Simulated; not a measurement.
Relaxations of different proposals for one formula. C7H7 (charge +1), drawn as [CH+]1C=CC=CC=C1. Multiplicity 1 throughout.

Start A:

```xyz
14

C      1.7416     0.0251    -0.0731
C      1.0842     1.3672     0.0146
C     -0.3883     1.6908     0.0369
C     -1.5834     0.7167     0.0079
C     -1.5320    -0.7586     0.0175
C     -0.3788    -1.6985     0.0071
C      1.0944    -1.3377     0.0185
H      2.7936     0.0440    -0.0406
H      1.7486     2.1779     0.0127
H     -0.6189     2.7196    -0.0125
H     -2.5634     1.2547    -0.0301
H     -2.5491    -1.2602     0.0252
H     -0.6113    -2.7410     0.0013
H      1.7627    -2.2001     0.0145
```
Charge +1, spin multiplicity 1.

The numbers are results of PBE0-D3(BJ)/def2-TZVP, restricted, not measurements.

```csv
,start,first stationary point,final structure,point group,ΔE (kcal/mol)
A,flat start with 0.03 A of noise,minimum,same bonds,D7h,0.0
B,"flat, all ring bonds of one length",minimum,same bonds,D7h,0.0
C,"flat, all ring bonds of one length, slightly longer",minimum,same bonds,D7h,0.0
D,flat start with 0.12 A of noise,minimum,same bonds,D7h,0.0
E,force-field geometry of the drawing,minimum,same bonds,D7h,0.0
```

ΔE is the electronic energy of the final structure above the lowest one found. Bonds are judged by distance (1.2 times the sum of covalent radii, 1.32 for bridging hydrogen, 1.5 where pieces are held stiffly; atoms across a flat four-ring of two O, N, S or halogen bridges, and doubly bridged s-block atoms, are not joined). A few starts can't show that the lowest structure is among them.
